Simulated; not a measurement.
The numbers below are computed, except where a source is named.
U IV, configuration [Rn] 5f2.75 6f0.25 (fractional occupations, a model configuration). Level of theory: scalar-relativistic Kohn-Sham, OLYP, spin-polarised, spherical densities, finite nucleus; open shells are filled with parallel spins first (spin-orbit coupling, left out, can overturn this in heavy ions); Fermi nuclear charge, rms radius 5.8571 fm (a radial shooting solver on a logarithmic mesh with Libxc functionals).

Normalised radial functions P(r) = r R(r), r in bohr:

| r | 6s down |
|---|---|
| 0.00105 | 0.0687 |
| 0.00171 | 0.0913 |
| 0.002786 | 0.1148 |
| 0.004575 | 0.1304 |
| 0.007453 | 0.1193 |
| 0.01214 | 0.0554 |
| 0.01994 | -0.0738 |
| 0.03248 | -0.1906 |
| 0.05291 | -0.1054 |
| 0.08688 | 0.2114 |
| 0.1415 | 0.1507 |
| 0.2306 | -0.3647 |
| 0.3786 | 0.1069 |
| 0.6168 | 0.4821 |
| 1.005 | -0.6722 |
| 1.65 | -0.8746 |
| 2.688 | -0.2135 |
| 4.379 | -0.0102 |
| 7.191 | 0.0000 |
| 11.71 | 0.0000 |

6s down: eigenvalue -71.384 eV, 5 radial nodes at r = 0.0154, 0.0633, 0.163, 0.358, 0.778 bohr, <r> = 1.46 bohr, 90 % of the charge inside 2.07 bohr.

The calculation behind this took 0.34 s of wall time on one thread (processor not recorded).
